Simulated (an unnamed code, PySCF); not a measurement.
The unnamed-code input:
Unnamed-code input:
```yaml
crystal:
  periodic: [false, false, false]
  atoms:
    - {symbol: C, position_ang: [-2.43977067, -1.55518866, -0.09872202]}
    - {symbol: C, position_ang: [-1.17708094, -0.74857989, -0.03460150]}
    - {symbol: C, position_ang: [-1.22028180, 0.63706331, -0.09221986]}
    - {symbol: C, position_ang: [-0.05733351, 1.39342561, -0.05578182]}
    - {symbol: C, position_ang: [-0.12133910, 2.89132726, -0.09203453]}
    - {symbol: C, position_ang: [1.16335745, 0.74088573, 0.04109994]}
    - {symbol: C, position_ang: [1.23408869, -0.64376726, 0.10028694]}
    - {symbol: C, position_ang: [2.56139362, -1.33719340, 0.18111157]}
    - {symbol: C, position_ang: [0.05665165, -1.37684850, 0.06069939]}
    - {symbol: H, position_ang: [-2.33594721, -2.48355683, 0.45850631]}
    - {symbol: H, position_ang: [-3.28028452, -0.99393173, 0.30309087]}
    - {symbol: H, position_ang: [-2.66752655, -1.80829222, -1.13496674]}
    - {symbol: H, position_ang: [-2.17658974, 1.13653249, -0.16531012]}
    - {symbol: H, position_ang: [-0.21466574, 3.28448071, 0.92109888]}
    - {symbol: H, position_ang: [-0.98249537, 3.22945622, -0.66408556]}
    - {symbol: H, position_ang: [0.78140926, 3.30815393, -0.53277160]}
    - {symbol: H, position_ang: [2.07519379, 1.32131061, 0.07255664]}
    - {symbol: H, position_ang: [3.29708597, -0.71106919, 0.68081977]}
    - {symbol: H, position_ang: [2.47529639, -2.27892706, 0.71853165]}
    - {symbol: H, position_ang: [2.92943154, -1.55453573, -0.82240369]}
    - {symbol: H, position_ang: [0.10097980, -2.45636624, 0.10590487]}
basis:
  gaussian:
    orbitals: STO-3G
hamiltonian:
  xc: hf
accuracy: high
```

Convert this to an input for PySCF.

This is not unique; one that fits is 
```python
from pyscf import gto, scf

mol = gto.Mole()
mol.atom = '''
    C    -2.439771   -1.555189   -0.098722
    C    -1.177081   -0.748580   -0.034602
    C    -1.220282    0.637063   -0.092220
    C    -0.057334    1.393426   -0.055782
    C    -0.121339    2.891327   -0.092035
    C     1.163357    0.740886    0.041100
    C     1.234089   -0.643767    0.100287
    C     2.561394   -1.337193    0.181112
    C     0.056652   -1.376848    0.060699
    H    -2.335947   -2.483557    0.458506
    H    -3.280285   -0.993932    0.303091
    H    -2.667527   -1.808292   -1.134967
    H    -2.176590    1.136532   -0.165310
    H    -0.214666    3.284481    0.921099
    H    -0.982495    3.229456   -0.664086
    H     0.781409    3.308154   -0.532772
    H     2.075194    1.321311    0.072557
    H     3.297086   -0.711069    0.680820
    H     2.475296   -2.278927    0.718532
    H     2.929432   -1.554536   -0.822404
    H     0.100980   -2.456366    0.105905
'''
mol.basis = 'sto-3g'
mol.charge = 0
mol.spin = 0
mol.verbose = 4
mol.build()

mf = scf.RHF(mol)
mf.kernel()
```

Both were run: the unnamed code gave -343.642237 Eh and PySCF -343.642237 Eh, 0.000 mEh apart.
